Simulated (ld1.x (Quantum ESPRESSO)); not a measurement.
# Building the PAW potential for Zr (BLYP, scalar-relativistic).

```json
{
 "Element": "Zr",
 "Generator": "ld1.x (Quantum ESPRESSO) 7.5",
 "Type": "PAW",
 "Functional": "BLYP",
 "Relativity": "scalar-relativistic",
 "Frozen core": "[Ar] 3d10",
 "Valence charge": "12",
 "Reference configuration": "4s2 4p6 4d1 5s0 5p0 (charge +3)",
 "Partial waves": "4s (bound): rcut 2.25, rcutus 2.40 bohr; 5s (bound, empty): rcut 2.25, rcutus 2.40 bohr; 4p (bound): rcut 1.85, rcutus 2.60 bohr; 5p (bound, empty): rcut 1.85, rcutus 2.60 bohr; 4d (bound): rcut 2.10, rcutus 2.40 bohr; 4d channel at 0.8 Ry: rcut 2.10, rcutus 2.40 bohr",
 "Local potential": "all-electron potential smoothed inside 2.20 bohr (lloc = -2)",
 "Core correction": "a·sin(br)/r model core, default radius (ld1.x builds one for every PAW set, though the input has nlcc=.false.)",
 "Augmentation charge": "PSQ, inside the norm-conserving radii"
}
```

All-electron outer shells of the reference configuration (BLYP, scalar-relativistic, ld1.x):

| shell | level (eV) | outermost node (bohr) | outermost maximum (bohr) |
| --- | --- | --- | --- |
| 3d | -202.38 | – | 0.35 |
| 4s | -81.39 | 0.55 | 1.08 |
| 4p | -58.99 | 0.56 | 1.17 |
| 4d | -28.13 | 0.58 | 1.51 |
| 5s | -24.57 | 1.43 | 2.71 |
| 5p | -19.24 | 1.61 | 3.11 |

Calculated quality:

```json
{
  "Cutoffs needed": "15 Ry and 21 Ry (the cutoffs (Ry, on a coarse ladder) from which the occupation-weighted sum of valence levels, in a spherical-Bessel basis at the reference potential, stays within 10 and 1 mRy of its value at 400 Ry)",
  "Ghost test": "no extra level below or beside the all-electron valence levels (s, p, d, f tested) (spherical-Bessel basis up to 400 Ry, 20 bohr box)",
  "Configuration tests": "test run stopped at test 5 of 7 (negative rho)",
  "Lowest eigenvalue of the overlap operator": "0.09 (s channel)",
  "Density cutoff estimated by the generator": "98 Ry"
}
```

Generation and tests took about 6.5 s on one core of a shared server CPU.
